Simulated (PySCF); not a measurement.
Gas-phase reaction: 2 Zn + 3 C2H4 → 2 ZnCH3 + C4H6 (cyclic)

Method: PySCF energies plus ideal-gas RRHO corrections (1 bar). † marks an energy on the PBE0/def2-TZVP geometry and frequencies; other levels use their own. CCSD(T) freezes the core. Open shells (unrestricted): ZnCH3 (multiplicity 2); the rest are closed-shell singlets. Zn: all electrons, no relativistic terms. ZnCH3: computed as isolated molecules; such fragments, hydroxides, amides, oligomers or adducts are transient or little studied in the gas. CCSD(T) isn't extrapolated to the basis-set limit.

ωB97X-V/def2-TZVP† gives ΔH°(298 K) = 124 kJ.

Question: What do CCSD(T)/def2-TZVPP†, BLYP/def2-TZVP†, PBE0/def2-TZVP give?

Answer: CCSD(T)/def2-TZVPP†: 159 kJ; BLYP/def2-TZVP†: 230 kJ; PBE0/def2-TZVP: 111 kJ. For scale, ΔH°(298 K) is 124 kJ at this level, 149 kJ at ωB97M-V/def2-TZVP†, and runs from 51 to 230 kJ over the 20 levels computed.
